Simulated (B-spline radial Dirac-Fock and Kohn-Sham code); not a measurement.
Po: non-radiative channels of the 3d5/2 vacancy

System: atomic polonium, [Xe] 4f14 5d10 6s2 6p4.

Input of the calculation (task.json; shells as n, l, electrons):

```json
{"items": [{
  "Z": 84,
  "q": 0,
  "cfg": [[1, 0, 2], [2, 0, 2], [2, 1, 6], [3, 0, 2], [3, 1, 6], [3, 2, 10], [4, 0, 2], [4, 1, 6], [4, 2, 10], [4, 3, 14], [5, 0, 2], [5, 1, 6], [5, 2, 10], [6, 0, 2], [6, 1, 4]],
  "A": 209,
  "rrms": 5.5628,
  "do": ["binding", "quiet", "decay"],
  "holes": ["K", "L1", "L2", "L3", "M1", "M2", "M3", "M4", "M5", "N1", "N2", "N3", "N4", "N5", "N6", "N7"]
}]}
```

Command: `python xray_run.py task.json out`

These are calculated numbers from a B-spline atomic structure program; the model is one-electron (LDA, Dirac) transition rates at Dirac-Fock energies. Kinetic energies are configuration averages from the vacuum level; the two-hole energies are estimated from single-hole states.

```
transition  kinetic energy (eV)  width (meV)  share (%)
   M5-N1N5               1174.0         99.9        3.6
   M5-N2N5               1309.3          102        3.7
   M5-N3N5               1450.9          153        5.5
   M5-N1N7               1469.2         46.7        1.7
   M5-N2N7               1605.3         25.8        0.9
   M5-N4N5               1669.4          216        7.8
   M5-N5N5               1695.9          240        8.6
   M5-N4N7               1965.7          120        4.3
   M5-N5N6               1986.0          188        6.8
   M5-N5N7               1993.9          302       10.9
   M5-N5O3                    –         29.9        1.1
   M5-N5O4               2150.0         29.7        1.1
   M5-N5O5               2154.0         56.5        2.0
   M5-N6N7               2281.9          495       17.8
   M5-N7N7               2288.5          339       12.2
   M5-N7O5               2450.2         33.1        1.2
```

A dash stands for an energy that rests on an unreliable hole state.

The listed channels hold 89 % of the non-radiative rate. Summed by principal shells, of 2.78 eV in all: MNN 87.8 %, MNO 11.3 %, MOO 0.5 %, MNP 0.4 %.
